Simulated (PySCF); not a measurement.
Species: CH5F3Si2.
Bonds: F1–C2, C2–F3, C2–F4, C2–Si5, Si5–Si6. Hydrogens: H7, H8 on Si5; H9, H10, H11 on Si6.

A GFN2-xTB structure was refined with PySCF, PBE0-D3(BJ)/def2-TZVP geometry optimisation, gas phase. Its GFN2-xTB values:

```
coordinate  GFN2-xTB
     F1–C2   1.353 Å
    C2–Si5   1.950 Å
   Si5–Si6   2.319 Å
    Si5–H7   1.466 Å
    Si6–H9   1.466 Å
  F1–C2–F3    105.7°
 F1–C2–Si5    112.1°
C2–Si5–Si6    105.7°
 F4–C2–Si5    114.1°
```

How do these coordinates change at the PBE0-D3(BJ)/def2-TZVP level?

| coordinate | PBE0-D3(BJ)/def2-TZVP (Å or °) | change |
| --- | --- | --- |
| Si6–H9 | 1.487 | +0.021 |
| Si5–Si6 | 2.338 | +0.019 |
| Si5–H7 | 1.484 | +0.018 |
| C2–Si5 | 1.938 | -0.012 |
| F1–C2 | 1.347 | -0.006 |
| C2–Si5–Si6 | 108.9 | +3.2 |
| F4–C2–Si5 | 112.5 | -1.6 |
| F1–C2–F3 | 106.7 | +1.0 |
| F1–C2–Si5 | 111.8 | -0.3 |

The energy falls by 9.2 kJ/mol over 6 energy and gradient evaluations, the largest force component goes from 0.0187 to 2.3e-04 Eh/bohr, and the atoms move by 0.073 Å rms after alignment. Among the bonds, Si6–H9, Si6–H10 and Si6–H11 change most and about equally (+0.020 to +0.021 Å). Bonds longer at the end by more than 0.005 Å: 6 of 10; shorter: 3. Rotational constants go from 3798, 1305, 1201 to 3854, 1268, 1178 MHz.

The run used 228 basis functions and 40 SCF cycles in all. Time: 93 s; peak memory 0.99 GiB. Hardware: an Arm Neoverse V1 with one thread, shared host with 64 logical CPUs at a one-minute load of 48.

No frequency check.

Shape of the structure used: `[F:1][C:2]([F:3])([F:4])[SiH2:5][SiH3:6]`: F1–C2–Si5–Si6 -60°.
